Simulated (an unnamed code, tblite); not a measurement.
Forces on GaMe2I (C2H6GaI) at its r2SCAN-D4/def2-SVP geometry. Charge 0, multiplicity 1.

In the def2 sets I takes a core potential; there is no spin–orbit coupling. The xTB rows come from tblite.

GFN1-xTB (tblite), largest force 0.75 eV/Å:

```xyz
10
positions Å, forces eV/Å
Ga    0.298   -0.021    0.440    0.298   -0.019    0.441
C     1.042    1.024   -1.038    0.158    0.357   -0.637
H     0.397    1.896   -1.237    0.253   -0.091   -0.098
H     1.069    0.417   -1.957    0.106    0.277    0.080
H     2.057    1.380   -0.811   -0.184    0.022   -0.244
C    -1.396   -0.996    0.520   -0.667   -0.322   -0.112
H    -1.364   -1.846   -0.182   -0.184    0.091    0.194
H    -2.229   -0.344    0.210    0.024   -0.286    0.122
H    -1.594   -1.380    1.530   -0.156   -0.002   -0.263
I     1.720   -0.129    2.526    0.352   -0.027    0.516
```

GFN2-xTB (tblite), largest force 0.90 eV/Å:

```
Ga 0.460 -0.029 0.682
C 0.259 0.473 -0.719
H 0.215 -0.113 -0.057
H 0.063 0.217 0.118
H -0.096 0.022 -0.150
C -0.780 -0.443 -0.055
H -0.135 0.110 0.179
H 0.080 -0.223 0.097
H -0.103 -0.010 -0.147
I 0.036 -0.003 0.052
```

r2SCAN-D4/def2-TZVP (unnamed code), largest force 0.32 eV/Å:

```
Ga 0.046 0.000 0.073
C 0.131 0.168 -0.238
H 0.174 -0.229 0.048
H -0.009 0.169 0.245
H -0.297 -0.103 -0.067
C -0.277 -0.159 0.022
H -0.016 0.221 0.187
H 0.225 -0.182 0.081
H 0.057 0.112 -0.296
I -0.035 0.002 -0.053
```

Wall times with 10 atoms in the input: r2SCAN-D4/def2-TZVP single point in the unnamed code, 5.5 s on 4 threads on Arm Neoverse V1. The hosts were shared with other jobs. The unnamed code was a development build.
